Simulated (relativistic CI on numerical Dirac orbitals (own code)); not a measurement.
Radial Dirac CI calculation of Mt IV.

Command:

```sh
python run_levels.py task.json out
```

Input:

```
atom Mt  Z=109  charge=3  electrons=106
nucleus A=277  rms_radius_fm=6.0196
hamiltonian dirac-coulomb  breit=on  qed=on  c_scale=1
orbitals kli  potential=per-configuration
slater_scale 1
correlation none
mixing on
grid step=0.0125 r_max=80.9
scf mixing=0.4 start=green max_iterations=30 tolerance=2e-08 node_fill=0.05
configurations
  [Rn] 5f14 6d5 7s
end
```

Output:

```
SCF 1: [Rn] 5f14 6d5 7s
 iter      energy (Ha)   residual   last orbital (Ha)
    1    -43836.769377   3.53e+00     -2.49810
    2    -43914.831200   1.53e+00     -1.64344
    3    -43922.499528   5.03e-01     -1.41068
    4    -43923.312791   2.82e-01     -1.45506
    5    -43923.539044   8.90e-02     -1.44070
    6    -43923.541435   2.57e-02     -1.41735
    7    -43923.543057   1.21e-02     -1.44450
    8    -43923.545335   1.88e-02     -1.51346
    9    -43923.545339   1.90e-02     -1.51383
   10    -43923.545820   1.81e-02     -1.43122
   11    -43923.545714   1.93e-02     -1.42863
   12    -43923.545401   2.93e-04     -1.47075
   13    -43923.545399   2.62e-06     -1.47139
   14    -43923.545399   5.86e-07     -1.47140
   15    -43923.545399   5.65e-08     -1.47140
   16    -43923.545399   9.20e-09     -1.47140
orbital energies (Ha): 5f5/2 -3.3124  5f7/2 -3.1343  6s -5.4728  6p1/2 -4.2216  6p3/2 -2.9761  6d3/2 -1.5696  6d5/2 -1.4679  7s -1.4714
configuration averages (Ha): Dirac-Coulomb, Breit, QED
  6d5 7s                      -43923.545399   71.482479   51.392058
levels: no., configuration, term, J, E (cm-1), weight
   1 6d5 7s                 7S   3                0.0  0.78
   2 6d5 7s                 5G   2            22310.8  0.25
   3 6d5 7s                 5D   3            23129.3  0.20
   4 6d5 7s                 5G   2            29876.3  0.36
   5 6d5 7s                 5G   4            30066.6  0.52
   6 6d5 7s                 5G   6            31977.2  0.76
   7 6d5 7s                 5G   5            32681.5  0.74
   8 6d5 7s                 5P   1            32916.8  0.45
   9 6d5 7s                 5G   3            33249.8  0.57
  10 6d5 7s                 5S   2            38383.6  0.45
  11 6d5 7s                 5D   4            39790.0  0.52
  12 6d5 7s                 5D   3            41270.6  0.29
  13 6d5 7s                 5D   0            41682.4  0.92
  14 6d5 7s                 5P   1            43214.1  0.35
lowest total energy -43800.966062 Ha
end: converged
```

Against the reference input this run has: iteration limit 30. The reference run ends at -43800.966062 Ha with Breit and QED terms. The change (iteration limit 30) leaves the energy and the levels as they were.

With so few configurations and no correlation, terms lie too far apart (by 10 to 50 % or more near neutrality), their order can be wrong, and levels of other configurations are missing.
